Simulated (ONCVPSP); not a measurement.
Plane-wave convergence, ONCV potential for scandium (Sc)

- Element: Sc (Z = 21)
- Generator: ONCVPSP 4.0.1
- Type: optimised norm-conserving Vanderbilt (ONCV)
- Functional: PBEsol
- Relativity: scalar-relativistic
- Frozen core: [Ne]
- Valence charge: 11
- Reference configuration: 3s2 3p6 3d1 4s2
- Partial waves: 3s+4s: rc 1.85 bohr, ncon 4, nbas 8, qcut 7.5 1/bohr, 2 projectors; 3p: rc 1.05 bohr, ncon 4, nbas 8, qcut 7.4 1/bohr, 2 projectors, debl 2.6 Ha; 3d: rc 1.60 bohr, ncon 3, nbas 8, qcut 10.5 1/bohr, 2 projectors, debl 1.9 Ha; f scattering state at 0.29 Ha: rc 1.60 bohr, ncon 5, nbas 10, qcut 6 1/bohr, 3 projectors, debl 0.5 Ha
- Local potential: polynomial inside 0.70 bohr (lpopt 2, dvloc0 -1 Ha)
- Core correction: none

Question: For each optimised wave give the share of its norm inside rc, the residual kinetic energy above qcut (Ha) and the cutoffs (Ha) for errors of 10, 1, 0.1 and 0.01 mHa per electron.

Answer:

| wave | norm inside rc | residual KE | 10 mHa | 1 mHa | 0.1 mHa | 0.01 mHa |
| --- | --- | --- | --- | --- | --- | --- |
| 3s | 0.955 | 6.7e-08 | 9.2 | 15.6 | 19.6 | 22.7 |
| 4s | 0.053 | 1.3e-07 | 3.8 | 12.9 | 18.3 | 22.2 |
| 3p | 0.448 | 9.4e-04 | 12.3 | 26.8 | 147.1 | 185.8 |
| p projector 2 | 0.055 | 2.7e-04 | 11.3 | 15.7 | 54.4 | 226.5 |
| 3d | 0.512 | 1.1e-07 | 27.6 | 35.1 | 41.1 | 46.0 |
| d projector 2 | 0.105 | 2.8e-07 | 29.4 | 37.6 | 43.8 | 48.7 |
| f projector 1 | 0.001 | 4.0e-06 | 1.1 | 3.1 | 8.3 | 15.1 |
| f projector 2 | 0.012 | 5.8e-05 | 3.9 | 9.6 | 16.4 | 24.4 |
| f projector 3 | 0.031 | 2.4e-04 | 6.9 | 13.6 | 20.4 | 159.8 |

The occupied waves need 35 Ha and 147 Ha for 1 and 0.1 mHa. Rows with under 1 % of the norm inside rc give no meaningful cutoff. Note: ghosts flagged at negative energy: f at -422.5 eV; GHOST(+) flagged for s at 182.1 eV. A true bound ghost makes a file unfit for plane-wave use. 1 of 4 tests not solved or not reliable.

Run time: the ONCVPSP run behind this needed 5.4 s on one thread (processor not recorded).
